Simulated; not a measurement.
Reactions of ClFGeH$_{4}$SSi (`F[SiH](Cl)[S][GeH3]`).

Program: an electronic-structure code. Geometries: PBE0-D4/def2-TZVP. ΔE: electronic, gas phase. CCSD(T)/CBS adds triple-zeta CCSD(T) − MP2 to the extrapolated MP2 energy (def2 sets, frozen cores). This one scheme is used for every species. Functionals use def2-TZVPP. For Ge outer-core shells are correlated without core-valence functions, which leaves a few kJ/mol of doubt a bond. Scalar relativity is left out up to krypton. Each species was taken in one conformer, which may not be the lowest. Close contacts that the SMILES don't draw, and that count in the energies: S···B 2.11 Å in `BCS[SiH](F)Cl`.

| reaction | CCSD/CBS(def2) (eV) | HF/CBS(def2) (eV) | ωB97M-V (eV) | CCSD(T)/CBS(def2) (eV) |
| --- | --- | --- | --- | --- |
| `F[SiH](Cl)[S][GeH3]` + `CF` → `FC[SiH](F)Cl` + `[SH][GeH3]` | 0.91 | 0.82 | 0.88 | 0.94 |
| `F[SiH](Cl)[S][GeH3]` + HCl → `F[SiH](Cl)Cl` + `[SH][GeH3]` | -0.31 | -0.49 | -0.31 | -0.28 |
| `F[SiH](Cl)[S][GeH3]` + `[SiH3][SiH3]` → `F[SiH](Cl)[SiH2][SiH3]` + `[SH][GeH3]` | 0.76 | 0.75 | 0.80 | 0.78 |
| `F[SiH](Cl)[S][GeH3]` + `BCS` → `BCS[SiH](F)Cl` + `[SH][GeH3]` | -0.12 | 0.20 | -0.21 | -0.20 |

Largest T1 diagnostic: 0.013, for `[SiH3][SiH3]`.

Wall-clock times of runs on species here (2 to 11 atoms): PBE0-D4/def2-TZVPP single point (10 runs), 0.2 to 6 s each; PBE0-D4/def2-TZVP vibrational analysis (8 runs), 1.5 s to 4.2 min each. They ran on 2 to 4 threads of Arm Neoverse V1 or Arm Neoverse V2 (where recorded). Some hosts were shared, so the times are rough. The program was a development build.
